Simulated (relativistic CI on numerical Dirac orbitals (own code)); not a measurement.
## Energy levels of Es80+

Method of calculation: Dirac-Coulomb-Breit CI, separate exchange-only KLI orbitals for each configuration, model QED (radiative potential, 1s self-energy scaled to tabulated hydrogen-like ionisation energies), unscaled Slater integrals (own radial code, finite nucleus).

Configuration list (outside the closed core [Ne]): 3s2 3p6 3d, 3s2 3p5 3d2, 3s 3p6 3d2, 3s2 3p6 4s, 3s2 3p6 4p, 3s2 3p6 4d, 3s2 3p5 3d 4s, 3s2 3p6 4f, 3s2 3p5 3d 4p, 3s2 3p5 3d 4d, 3s2 3p5 3d 4f, 3s 3p6 3d 4s, 3s2 3p6 5s, 3s 3p6 3d 4p, 3s2 3p6 5p, 3p6 3d2 4p, 3s2 3p6 5d, 3s2 3p6 5f, 3s2 3p6 5g, 3s 3p6 3d 4d, 3s 3p6 3d 4f, 3p6 3d3, 3p5 3d4, 3p5 3d3 4s, 3p6 3d2 4s, 3p5 3d2 4s2, 3p6 3d2 4d, 3p5 3d3 4d, 3p5 3d2 4s 4d. Double excitations out of closed p, d and f shells are left out; levels of such configurations are missing from the list, as are those of other unlisted configurations, and high levels can miss mixing partners. These lack a partner that the ground configuration has and come out too high: 3s2 3p5 3d 4p, 3s2 3p5 3d 4f.

The lowest level is 3s2 3p6 3d 2D_3/2, with 100 % of that term; Hund's rules for 3s2 3p6 3d give 2D with J = 3/2, in agreement.

| No. | Configuration | Term | J | E (eV) | % | Landé g | Lifetime (s) | jj configuration (%) |
| --- | --- | --- | --- | --- | --- | --- | --- | --- |
| 1 | 3s2 3p6 3d | 2D | 3/2 | 0.00 | 100 | 0.774 |  | 3d3/2 (100) |
| 2 | 3s2 3p6 3d | 2D | 5/2 | 298.26 | 100 | 1.177 | 6.84e-09 | 3d5/2 (100) |
| 3 | 3s2 3p5 3d2 | 4D° | 3/2 | 374.25 | 33 | 0.918 | 1.43e-10 | 3p3/2^3 3d3/2^2 (100) |
| 4 | 3s2 3p5 3d2 | 4D° | 1/2 | 381.45 | 75 | 0.180 | 2.13e-11 | 3p3/2^3 3d3/2^2 (98) |
| 5 | 3s2 3p5 3d2 | 4F° | 5/2 | 384.40 | 31 | 0.980 | 4.14e-11 | 3p3/2^3 3d3/2^2 (99) |
| 6 | 3s2 3p5 3d2 | 2G° | 7/2 | 385.60 | 36 | 1.000 | 9.96e-06 | 3p3/2^3 3d3/2^2 (100) |
| 7 | 3s2 3p5 3d2 | 2P° | 3/2 | 423.45 | 37 | 1.296 | 8.95e-11 | 3p3/2^3 3d3/2^2 (99) |
| 8 | 3s2 3p5 3d2 | 4D° | 5/2 | 662.94 | 48 | 1.223 | 1.33e-09 | 3p3/2^3 3d3/2 3d5/2 (100) |
| 9 | 3s2 3p5 3d2 | 4G° | 9/2 | 667.39 | 69 | 1.149 | 4.91e-09 | 3p3/2^3 3d3/2 3d5/2 (100) |
| 10 | 3s2 3p5 3d2 | 4F° | 7/2 | 673.78 | 49 | 1.206 | 3.97e-11 | 3p3/2^3 3d3/2 3d5/2 (100) |
| 11 | 3s2 3p5 3d2 | 4D° | 3/2 | 680.81 | 49 | 1.085 | 1.16e-11 | 3p3/2^3 3d3/2 3d5/2 (99) |
| 12 | 3s2 3p5 3d2 | 2H° | 11/2 | 682.40 | 76 | 1.110 | 1.42e-05 | 3p3/2^3 3d3/2 3d5/2 (100) |
| 13 | 3s2 3p5 3d2 | 4P° | 5/2 | 682.55 | 40 | 1.207 | 3.33e-11 | 3p3/2^3 3d3/2 3d5/2 (100) |
| 14 | 3s2 3p5 3d2 | 2G° | 7/2 | 685.68 | 42 | 1.080 | 2.06e-10 | 3p3/2^3 3d3/2 3d5/2 (100) |
| 15 | 3s2 3p5 3d2 | 2S° | 1/2 | 697.03 | 36 | 1.600 | 2.73e-10 | 3p3/2^3 3d3/2 3d5/2 (100) |
| 16 | 3s2 3p5 3d2 | 2F° | 7/2 | 702.69 | 35 | 1.095 | 8.55e-11 | 3p3/2^3 3d3/2 3d5/2 (100) |
| 17 | 3s2 3p5 3d2 | 4D° | 5/2 | 705.51 | 50 | 1.241 | 7.77e-11 | 3p3/2^3 3d3/2 3d5/2 (100) |
| 18 | 3s2 3p5 3d2 | 2G° | 9/2 | 708.98 | 65 | 1.076 | 2.04e-07 | 3p3/2^3 3d3/2 3d5/2 (100) |
| 19 | 3s2 3p5 3d2 | 4S° | 3/2 | 711.70 | 38 | 1.454 | 8.17e-11 | 3p3/2^3 3d3/2 3d5/2 (100) |
| 20 | 3s2 3p5 3d2 | 2D° | 3/2 | 738.58 | 48 | 0.863 | 2.47e-13 | 3p3/2^3 3d3/2 3d5/2 (99) |
| 21 | 3s2 3p5 3d2 | 2F° | 5/2 | 746.08 | 81 | 0.876 | 2.17e-13 | 3p3/2^3 3d3/2 3d5/2 (99) |
| 22 | 3s2 3p5 3d2 | 2P° | 1/2 | 754.36 | 74 | 0.609 | 2.05e-13 | 3p3/2^3 3d3/2 3d5/2 (98) |
| 23 | 3s2 3p5 3d2 | 4G° | 11/2 | 963.81 | 76 | 1.206 | 3.67e-09 | 3p3/2^3 3d5/2^2 (100) |
| 24 | 3s2 3p5 3d2 | 2D° | 5/2 | 977.39 | 53 | 1.192 | 1.28e-10 | 3p3/2^3 3d5/2^2 (100) |
| 25 | 3s2 3p5 3d2 | 4F° | 9/2 | 979.86 | 52 | 1.190 | 3.43e-09 | 3p3/2^3 3d5/2^2 (100) |
| 26 | 3s2 3p5 3d2 | 2F° | 7/2 | 985.78 | 51 | 1.221 | 2.06e-12 | 3p3/2^3 3d5/2^2 (100) |
| 27 | 3s2 3p5 3d2 | 2P° | 1/2 | 997.29 | 60 | 1.079 | 2.03e-10 | 3p3/2^3 3d5/2^2 (100) |
| 28 | 3s2 3p5 3d2 | 2F° | 7/2 | 1017.42 | 47 | 1.166 | 6.61e-13 | 3p3/2^3 3d5/2^2 (99) |
| 29 | 3s2 3p5 3d2 | 2P° | 3/2 | 1031.86 | 51 | 1.259 | 6.44e-12 | 3p3/2^3 3d5/2^2 (100) |
| 30 | 3s2 3p5 3d2 | 2D° | 5/2 | 1046.70 | 58 | 1.153 | 1.84e-13 | 3p3/2^3 3d5/2^2 (99) |
| 31 | 3s2 3p5 3d2 | 2P° | 3/2 | 1049.08 | 62 | 1.265 | 2.38e-13 | 3p3/2^3 3d5/2^2 (99) |
| 32 | 3s2 3p5 3d2 | 4G° | 5/2 | 1849.83 | 49 | 0.738 | 9.73e-14 | 3p1/2 3p3/2^4 3d3/2^2 (100) |
| 33 | 3s2 3p5 3d2 | 2P° | 1/2 | 1915.13 | 53 | 0.628 | 2.98e-14 | 3p1/2 3p3/2^4 3d3/2^2 (100) |
| 34 | 3s2 3p5 3d2 | 2D° | 3/2 | 1919.14 | 49 | 0.791 | 1.48e-14 | 3p1/2 3p3/2^4 3d3/2^2 (100) |
| 35 | 3s2 3p5 3d2 | 4G° | 7/2 | 2137.67 | 50 | 0.994 | 5.97e-12 | 3p1/2 3p3/2^4 3d3/2 3d5/2 (100) |
| 36 | 3s2 3p5 3d2 | 2D° | 5/2 | 2141.29 | 25 | 1.040 | 6.23e-13 | 3p1/2 3p3/2^4 3d3/2 3d5/2 (100) |
| 37 | 3s2 3p5 3d2 | 4D° | 3/2 | 2150.37 | 40 | 1.131 | 1.74e-12 | 3p1/2 3p3/2^4 3d3/2 3d5/2 (100) |
| 38 | 3s2 3p5 3d2 | 4P° | 1/2 | 2155.30 | 49 | 1.751 | 3.39e-11 | 3p1/2 3p3/2^4 3d3/2 3d5/2 (100) |
| 39 | 3s2 3p5 3d2 | 2H° | 9/2 | 2157.41 | 56 | 0.990 | 3.38e-11 | 3p1/2 3p3/2^4 3d3/2 3d5/2 (100) |
| 40 | 3s2 3p5 3d2 | 2D° | 5/2 | 2198.34 | 33 | 1.123 | 2.31e-14 | 3p1/2 3p3/2^4 3d3/2 3d5/2 (100) |
| 41 | 3s2 3p5 3d2 | 2F° | 7/2 | 2204.04 | 53 | 1.083 | 2.46e-14 | 3p1/2 3p3/2^4 3d3/2 3d5/2 (100) |
| 42 | 3s 3p6 3d2 | 4F | 3/2 | 2207.12 | 72 | 0.509 | 1.44e-14 | 3s 3d3/2^2 (100) |
| 43 | 3s2 3p5 3d2 | 2P° | 3/2 | 2213.38 | 39 | 1.313 | 2.26e-14 | 3p1/2 3p3/2^4 3d3/2 3d5/2 (100) |
| 44 | 3s 3p6 3d2 | 4F | 5/2 | 2221.83 | 36 | 1.020 | 1.42e-14 | 3s 3d3/2^2 (99) |
| 45 | 3s 3p6 3d2 | 4P | 1/2 | 2253.42 | 47 | 2.055 | 1.43e-14 | 3s 3d3/2^2 (99) |

Energies count from the lowest computed level; ° marks odd parity; lifetimes are radiative, by E1, M1, E2, M2, E3 decay to levels of this space only. Filled j subshells are mostly left out of the jj labels.

The mean weight of the leading LS term, summed over parents, in these 45 levels is 53 %, and that of the leading jj configuration (from the same eigenvectors) 100 %, so jj coupling describes them better and the LS labels are nominal.

At this charge energies of transitions that change n are usually good to better than 1 %, and those within a shell (Δn = 0) to a few per cent.

LS names give the leading component of a level, which can be under half, so a name can repeat, a term be missing and a line seem to break the LS rules.

Time and hardware: the run behind this needed 3.3 s of wall time on one thread of Intel Xeon Platinum 8375C (Ice Lake). The host was shared, so the time is rough.
